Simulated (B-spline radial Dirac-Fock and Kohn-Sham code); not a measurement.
Photoelectron lines of Sg⁶⁺ at Al Kα (taken as 1486.9 eV)

System: the Sg⁶⁺ ion, configuration [Rn] 5f14 (predicted ground configuration).

Input file task.json (cfg lists n, l and occupation; rrms is the nuclear radius in fm):

```json
{"items": [{
  "Z": 106,
  "q": 6,
  "cfg": [[1, 0, 2], [2, 0, 2], [2, 1, 6], [3, 0, 2], [3, 1, 6], [3, 2, 10], [4, 0, 2], [4, 1, 6], [4, 2, 10], [4, 3, 14], [5, 0, 2], [5, 1, 6], [5, 2, 10], [5, 3, 14], [6, 0, 2], [6, 1, 6]],
  "A": 269,
  "rrms": 5.9666,
  "do": ["binding", "quiet", "photo", "scan"],
  "hv": [40.81, 80, 95.6, 108.0, 308.0, 749.0, 858.0, 952.0, 1486.9, 5414.7, 6000, 8047.8, 17479.3, 18000.0, 80000, 169000.0]
}]}
```

Command: `python xray_run.py task.json out`

These are calculated numbers from a radial B-spline solver; the model is independent-particle photoionisation in a Dirac-Hartree-Slater potential with a Latter tail, all multipoles, thresholds from Dirac-Fock ΔSCF. The asymmetry parameter β is from the dipole term alone. Kinetic energies are from the vacuum level.

The last column is dσ/dΩ = σ/(4π) · [1 + β P₂(cos θ)] at θ = 90° from the polarisation vector of linearly polarised light.

| subshell | electrons | binding (eV) | kinetic (eV) | σ (kb) | β | dσ/dΩ (kb/sr) |
| --- | --- | --- | --- | --- | --- | --- |
| 4d3/2 | 4 | 1418.6 | 68.31 | 173 | -0.19 | 15.0 |
| 4d5/2 | 6 | 1328.0 | 158.9 | 292 | 0.02 | 23.0 |
| 4f5/2 | 6 | 867.0 | 619.9 | 609 | 0.61 | 33.8 |
| 4f7/2 | 8 | 841.7 | 645.2 | 782 | 0.66 | 41.6 |
| 5s | 2 | 681.0 | 805.9 | 11.9 | 0.79 | 0.569 |
| 5p1/2 | 2 | 583.0 | 903.9 | 7.88 | 0.49 | 0.473 |
| 5p3/2 | 4 | 441.0 | 1045.9 | 46.8 | 0.84 | 2.16 |
| 5d3/2 | 4 | 296.9 | 1190.0 | 51.3 | 0.66 | 2.73 |
| 5d5/2 | 6 | 275.9 | 1211.0 | 78.6 | 1.13 | 2.72 |
| 5f5/2 | 6 | 109.0 | 1377.9 | 70.7 | 1.00 | 2.82 |
| 5f7/2 | 8 | 105.3 | 1381.6 | 89.4 | 1.03 | 3.45 |
| 6s | 2 | 171.9 | 1315.0 | 3.12 | 0.99 | 0.125 |
| 6p1/2 | 2 | 136.7 | 1350.2 | 1.96 | 0.82 | 0.0920 |
| 6p3/2 | 4 | 108.3 | 1378.6 | 9.13 | 0.99 | 0.366 |

Branching ratios of the spin-orbit partners (statistical value in brackets): 4d 1.69 (1.50), 4f 1.28 (1.33), 5p 5.94 (2.00), 5d 1.53 (1.50), 5f 1.26 (1.33), 6p 4.66 (2.00).
